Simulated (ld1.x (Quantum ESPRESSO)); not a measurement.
**Th: what ld1.x (Quantum ESPRESSO) 7.5 does with a changed input**

Command:

```bash
ld1.x < Th.in > Th.out
```

Input:

```
&input
   title='Th', zed=90., rel=1, dft='PBE', iswitch=3,
   config='[Rn] 5f0 6d2 7s2 7p0',
   nld=4, rlderiv=4.25, eminld=-5.0, emaxld=5.0, deld=0.02
 /
 &inputp
   pseudotype=3, lpaw=.true., tm=.true., lloc=-1, rcloc=3.15,
   nlcc=.true., new_core_ps=.true.,
   which_augfun='BG', rmatch_augfun=1.55,
   file_pseudopw='Th.UPF', file_wfcaegen='ae.wfc', file_wfcncgen='nc.wfc', file_beta='beta', file_chi='chi', file_wfcusgen='us.wfc'
 /
8
6S  1  0   2.00   0.00  1.95  2.10  0.0
7S  2  0   2.00   0.00  1.95  2.10  0.0
6P  2  1   6.00   0.00  3.50  3.90  0.0
7P  3  1   0.00   0.00  3.50  3.90  0.0
6D  3  2   2.00   0.00  2.60  2.80  0.0
6D  3  2   0.00   1.85  2.60  2.80  0.0
5F  4  3   0.00   0.00  1.90  2.15  0.0
5F  4  3   0.00   1.20  2.15  1.90  0.0
 &test
   configts(1)='5f0 6s2 6p6 6d2 7s2 7p0'
 /
```

This is an input that runs to its end, with one change: rcut and rcutus of 5F swapped.

How does the run end?

The program refuses the input: "read_psconfig: rcut or rcutus is wrong".

```
Program LD1 v.7.5

 %%%%%%%%%%%%%%%%%%%%%%%%%%%%%%%%%%%%%%%%%%%%%%%%%%%%%%%%%%%%%%%%%%%%%%%%%%%%%%
     Error in routine read_psconfig (1):
     rcut or rcutus is wrong
 %%%%%%%%%%%%%%%%%%%%%%%%%%%%%%%%%%%%%%%%%%%%%%%%%%%%%%%%%%%%%%%%%%%%%%%%%%%%%%

     stopping ...
```
